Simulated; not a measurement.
Born–Oppenheimer molecular dynamics of CH$_{6}$BFOSSi (12 atoms, charge 0, multiplicity 1). It goes on from the last frame of an earlier run, with new velocities.

These are results of RKS PBE-D4/STO-3G, not measurements.

| Quantity | Value |
| --- | --- |
| ensemble | NVT, Nosé–Hoover chain |
| time step | 0.5 fs |
| steps asked | 400 |
| set temperature | 300 K |
| thermostat | time constant 100 fs, chain length 3 (defaults) |
| seed | 117077 |

First frame:

```xyz
12
Properties=species:S:1:pos:R:3
C 0.272 -1.500 -0.714
Si 0.015 0.035 0.415
O 1.465 0.188 1.359
S -1.522 -0.642 1.724
B -0.343 1.726 -0.614
F -1.580 2.257 -0.570
H -0.630 -1.756 -1.222
H 0.586 -2.396 -0.076
H 1.079 -1.391 -1.480
H 1.803 1.148 1.183
H -1.739 0.586 2.260
H 0.535 2.308 -1.173
```

Task: How far do the bonds stretch over the last three quarters of this one trajectory? (Pairs bonded in most of those frames.)

Result: 
```json
{"bond": "C1–Si2", "mean (Å)": "1.893", "spread (Å)": "0.018", "shortest": "1.85", "longest": "1.93"}
{"bond": "C1–H7", "mean (Å)": "1.107", "spread (Å)": "0.032", "shortest": "1.06", "longest": "1.15"}
{"bond": "C1–H8", "mean (Å)": "1.110", "spread (Å)": "0.040", "shortest": "1.04", "longest": "1.17"}
{"bond": "C1–H9", "mean (Å)": "1.106", "spread (Å)": "0.021", "shortest": "1.07", "longest": "1.14"}
{"bond": "Si2–O3", "mean (Å)": "1.750", "spread (Å)": "0.026", "shortest": "1.69", "longest": "1.80"}
{"bond": "Si2–S4", "mean (Å)": "2.157", "spread (Å)": "0.044", "shortest": "2.07", "longest": "2.22"}
{"bond": "Si2–B5", "mean (Å)": "2.006", "spread (Å)": "0.042", "shortest": "1.94", "longest": "2.11"}
{"bond": "O3–H10", "mean (Å)": "1.036", "spread (Å)": "0.005", "shortest": "1.02", "longest": "1.05"}
{"bond": "S4–H11", "mean (Å)": "1.373", "spread (Å)": "0.037", "shortest": "1.32", "longest": "1.43"}
{"bond": "B5–F6", "mean (Å)": "1.327", "spread (Å)": "0.028", "shortest": "1.27", "longest": "1.38"}
{"bond": "B5–H12", "mean (Å)": "1.195", "spread (Å)": "0.007", "shortest": "1.18", "longest": "1.22"}
```

Mean temperature of the second half: 320 K. The conserved energy stayed within 0.19 meV per atom of its start (net change 0.03 meV per atom), so the integration is sound. A run of 0.2 ps of so small a system gives no equilibrium averages. Limits of this set-up: minimal basis.

Time of the run: 14 min on 1 thread of Arm Neoverse V1, on a shared host, peak memory 0.088 GiB.
